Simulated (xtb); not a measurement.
C₄H₁₂N₂Sb, doublet, geometry from GFN2-xTB (the spin is typed, not shown lowest); GFN2-xTB with ALPB(acetone) run with xtb.

xtb was given this input:
```
$ xtb mol.xyz --gfn 2 --uhf 1 --alpb acetone --json

# file mol.xyz
19

Sb     0.23764680    -0.09261147     0.77843802
N     -0.52305611     1.56822298    -0.16899013
C     -0.73621053     1.60312201    -1.58608888
C     -0.18680246     2.84829050     0.38618458
H     -1.57698239     2.26545250    -1.81429636
H      0.14248226     1.97216852    -2.13270682
H     -0.97408735     0.59766838    -1.92268459
H      0.72834947     3.26937282    -0.05140883
H     -1.00165608     3.55544295     0.20457249
H     -0.04366713     2.75342243     1.46142684
N     -0.20021421    -1.32754175    -0.84810534
C     -0.78307819    -2.59928286    -0.49728625
C      0.87981648    -1.50517900    -1.79027345
H     -1.21864367    -3.05064239    -1.39312358
H     -0.05339321    -3.31042188    -0.08556942
H     -1.57529242    -2.44540605     0.23285111
H      1.65872818    -2.18868820    -1.42397002
H      0.48088329    -1.92113436    -2.72027085
H      1.33383221    -0.54052244    -2.01070625
```

Question: Predict the main parts of the log of this xtb run.

Answer: 
```
   ID    Z sym.   atoms
    1   51 Sb     1
    2    7 N      2, 11
    3    6 C      3, 4, 12, 13
    4    1 H      5-10, 14-19

           -------------------------------------------------
          |                Calculation Setup                |
           -------------------------------------------------

           -------------------------------------------------
          |                 G F N 2 - x T B                 |
           -------------------------------------------------

      * Solvation model:               ALPB
        Solvent                        acetone
        Parameter file                 internal GFN2-xTB/ALPB
        Dielectric constant                2.0700E+01
        Reference state                gsolv [1 M gas/solution]
        Free energy shift                  5.9241E-03 Eh       3.7175E+00 kcal/mol
        Temperature                        2.9815E+02 K
        Density                            7.9000E-01 kg/L
        Solvent mass                       5.8080E+01 g/mol
        Interaction kernel             P16
        Born radius scaling (c1)           1.8274E+00
        Born radii integrator          GBOBC
        Born offset                        0.0000E+00 a0       0.0000E+00 AA
        H-bond correction              true
        Ion screening                  false
        Surface tension                    1.0000E-05 Eh       1.5569E+01 dyn/cm
        Grid points                               230 per atom

          ...................................................
          :                      SETUP                      :
          :.................................................:
          :  # basis functions                  46          :
          :  # atomic orbitals                  45          :
          :  # shells                           27          :
          :  # electrons                        43          :
          :  max. iterations                   250          :
          :  Hamiltonian                  GFN2-xTB          :
          :  restarted?                      false          :
          :  GBSA solvation                   true          :
          :  PC potential                    false          :
          :  electronic temp.          300.0000000     K    :
          :  accuracy                    1.0000000          :
          :  -> integral cutoff          0.2500000E+02      :
          :  -> integral neglect         0.1000000E-07      :
          :  -> SCF convergence          0.1000000E-05 Eh   :
          :  -> wf. convergence          0.1000000E-03 e    :
          :  Broyden damping             0.4000000          :
          :  net charge                          0          :
          :  unpaired electrons                  1          :
          ...................................................

 iter      E             dE          RMSdq      gap      omega  full diag
   1    -22.8545966 -0.228546E+02  0.475E+00    2.45       0.0  T
   2    -22.9186463 -0.640497E-01  0.659E+00    2.32       1.0  T
   3    -22.9371713 -0.185250E-01  0.588E+00    2.35       1.0  T
   4    -22.9526120 -0.154407E-01  0.179E+00    2.40       1.0  T
   5    -22.9869705 -0.343584E-01  0.598E-01    2.49       1.0  T
   6    -22.9902940 -0.332355E-02  0.285E-01    2.49       1.0  T
   7    -22.9905665 -0.272491E-03  0.128E-01    2.50       1.0  T
   8    -22.9905677 -0.115905E-05  0.631E-02    2.51       1.0  T
   9    -22.9905615  0.613597E-05  0.393E-02    2.51       1.0  T
  10    -22.9905682 -0.667732E-05  0.180E-02    2.51       1.3  T
  11    -22.9905699 -0.165697E-05  0.987E-03    2.51       2.3  T
  12    -22.9905704 -0.569526E-06  0.225E-03    2.51      10.2  T
  13    -22.9905705 -0.145275E-07  0.769E-04    2.51      29.8  T
  14    -22.9905705 -0.577273E-09  0.288E-04    2.51      79.7  T

   *** convergence criteria satisfied after 14 iterations ***

         :::::::::::::::::::::::::::::::::::::::::::::::::::::
         ::                     SUMMARY                     ::
         :::::::::::::::::::::::::::::::::::::::::::::::::::::
         :: total energy             -22.738765895383 Eh    ::
         :: total w/o Gsasa/hb       -22.727835020104 Eh    ::
         :: gradient norm              0.001735365558 Eh/a0 ::
         :: HOMO-LUMO gap              2.507551251758 eV    ::
         ::.................................................::
         :: SCC energy               -22.990523247277 Eh    ::
         :: -> isotropic ES            0.029920029155 Eh    ::
         :: -> anisotropic ES          0.004819980560 Eh    ::
         :: -> anisotropic XC          0.013990457487 Eh    ::
         :: -> dispersion             -0.014709350318 Eh    ::
         :: -> Gsolv                  -0.011095760854 Eh    ::
         ::    -> Gelec               -0.000164885575 Eh    ::
         ::    -> Gsasa               -0.016681343638 Eh    ::
         ::    -> Ghb                 -0.000173672904 Eh    ::
         ::    -> Gshift               0.005924141264 Eh    ::
         :: repulsion energy           0.251757351894 Eh    ::
         :: add. restraining           0.000000000000 Eh    ::
         :: total charge              -0.000000000000 e     ::
         :::::::::::::::::::::::::::::::::::::::::::::::::::::

           -------------------------------------------------
          |                Property Printout                |
           -------------------------------------------------

    * Orbital Energies and Occupations

         #    Occupation            Energy/Eh            Energy/eV
      -------------------------------------------------------------
         1        2.0000           -0.7901909             -21.5022
       ...           ...                  ...                  ...
        10        2.0000           -0.5003764             -13.6159
        11        2.0000           -0.4989045             -13.5759
        12        2.0000           -0.4958463             -13.4927
        13        2.0000           -0.4891345             -13.3100
        14        2.0000           -0.4649994             -12.6533
        15        2.0000           -0.4628221             -12.5940
        16        2.0000           -0.4464273             -12.1479
        17        2.0000           -0.4442312             -12.0881
        18        2.0000           -0.4112106             -11.1896
        19        2.0000           -0.4017545             -10.9323
        20        2.0000           -0.3495891              -9.5128
        21        2.0000           -0.3424099              -9.3174
        22        1.0000           -0.2862107              -7.7882 (HOMO)
        23                         -0.1940599              -5.2806 (LUMO)
        24                         -0.1587204              -4.3190
        25                          0.0087988               0.2394
        26                          0.0372063               1.0124
        27                          0.0723814               1.9696
        28                          0.0927707               2.5244
        29                          0.1022045               2.7811
        30                          0.1242456               3.3809
        31                          0.1364334               3.7125
        32                          0.1466508               3.9906
        33                          0.1551287               4.2213
       ...                                ...                  ...
        45                          0.5212055              14.1827
      -------------------------------------------------------------
                  HL-Gap            0.0921508 Eh            2.5076 eV
             Fermi-level           -0.2772228 Eh           -7.5436 eV

     #   Z          covCN         q      C6AA      α(0)
     1  51 Sb       2.006     0.310   396.747    38.983
     2   7 N        2.649    -0.245    26.381     7.628
     3   6 C        3.754    -0.028    21.128     6.554
     4   6 C        3.793    -0.021    20.961     6.520
     5   1 H        0.924     0.030     2.592     2.518
     6   1 H        0.923     0.013     2.847     2.639
     7   1 H        0.925     0.059     2.206     2.323
     8   1 H        0.923     0.016     2.793     2.614
     9   1 H        0.924     0.034     2.534     2.489
    10   1 H        0.925     0.023     2.688     2.564
    11   7 N        2.645    -0.278    27.175     7.742
    12   6 C        3.802    -0.015    20.836     6.499
    13   6 C        3.796    -0.014    20.824     6.498
    14   1 H        0.924     0.028     2.619     2.531
    15   1 H        0.923    -0.002     3.097     2.752
    16   1 H        0.925     0.029     2.601     2.522
    17   1 H        0.923     0.003     3.011     2.714
    18   1 H        0.924     0.025     2.662     2.552
    19   1 H        0.925     0.033     2.545     2.495

 Mol. C6AA /au·bohr⁶  :       4587.530617
 Mol. C8AA /au·bohr⁸  :     174846.000440
 Mol. α(0) /au        :        111.135353

Wiberg/Mayer (AO) data.
largest (>0.10) Wiberg bond orders for each atom

 ---------------------------------------------------------------------------
     #   Z sym  total        # sym  WBO       # sym  WBO       # sym  WBO
 ---------------------------------------------------------------------------
     1  51 Sb   2.267 --     2 N    1.153    11 N    1.041
     2   7 N    3.296 --     1 Sb   1.153     4 C    1.043     3 C    1.040
     3   6 C    3.984 --     2 N    1.040     7 H    0.977     6 H    0.972
                             5 H    0.972
     4   6 C    3.988 --     2 N    1.043    10 H    0.991     8 H    0.975
                             9 H    0.974
     5   1 H    0.999 --     3 C    0.972
     6   1 H    1.000 --     3 C    0.972
     7   1 H    0.996 --     3 C    0.977
     8   1 H    1.000 --     4 C    0.975
     9   1 H    0.999 --     4 C    0.974
    10   1 H    0.999 --     4 C    0.991
    11   7 N    3.200 --    12 C    1.042     1 Sb   1.041    13 C    1.038
    12   6 C    3.990 --    11 N    1.042    16 H    0.987    15 H    0.981
                            14 H    0.975
    13   6 C    3.990 --    11 N    1.038    19 H    0.984    17 H    0.979
                            18 H    0.975
    14   1 H    0.999 --    12 C    0.975
    15   1 H    1.000 --    12 C    0.981
    16   1 H    0.999 --    12 C    0.987
    17   1 H    1.000 --    13 C    0.979
    18   1 H    0.999 --    13 C    0.975
    19   1 H    0.999 --    13 C    0.984
 ---------------------------------------------------------------------------

Topologies differ in total number of bonds
Writing topology from bond orders to xtbtopo.mol

molecular dipole:
                 x           y           z       tot (Debye)
 q only:        0.258       0.101       0.494
   full:        0.449      -0.001       0.089       1.165
molecular quadrupole (traceless):
                xx          xy          yy          xz          yz          zz
 q only:       -0.349       0.476      -1.452       0.350      -0.708       1.801
  q+dip:       -0.486      -0.114       0.881      -0.235      -0.983      -0.396
   full:       -2.518      -0.055       3.112      -0.307      -0.407      -0.594

           -------------------------------------------------
          | TOTAL ENERGY              -22.738765895383 Eh   |
          | GRADIENT NORM               0.001735365558 Eh/α |
          | HOMO-LUMO GAP               2.507551251758 eV   |
           -------------------------------------------------

normal termination of xtb
```
